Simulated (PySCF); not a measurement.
# Electron correlation in Po+ (polonium, charge +1)

[Xe] 4f14 5d10 6s2 6p3, high-spin 4S determinant. Calculation: PySCF 2.14, in aug-cc-pwCVTZ-DK3 with one added diffuse shell each of s, d, f type (12s10p9d6f1g, 138 functions); scalar relativity by spin-free X2C-1e. Frozen: [Kr] 4d10 4f14; 23 electrons correlated.

MP2 pair energies summed by pair of shells (mhartree):

| pair | energy | share (%) |
| --- | --- | --- |
| 5d-5d | -284.49 | 40.6 |
| 5p-5d | -111.34 | 15.9 |
| 5d-6s | -83.13 | 11.9 |
| 5d-6p | -75.71 | 10.8 |
| 6s-6p | -35.89 | 5.1 |
| 5p-5p | -31.60 | 4.5 |
| 5s-5d | -19.97 | 2.9 |
| 5s-5p | -14.52 | 2.1 |
| 5p-6s | -11.88 | 1.7 |
| 6p-6p | -11.66 | 1.7 |
| 5p-6p | -7.92 | 1.1 |
| 6s-6s | -7.53 | 1.1 |
| 5s-5s | -2.66 | 0.4 |
| 5s-6s | -1.17 | 0.2 |
| 5s-6p | -0.87 | 0.1 |

Total MP2 correlation energy: -700.35 mhartree.

Same-spin part -251.73 and opposite-spin part -448.62 mhartree; SCS-MP2 scales them by 1/3 and 6/5 to -622.25 mhartree.

Spin-orbit coupling is strong in this species, so the high-spin LS determinant is a model state.
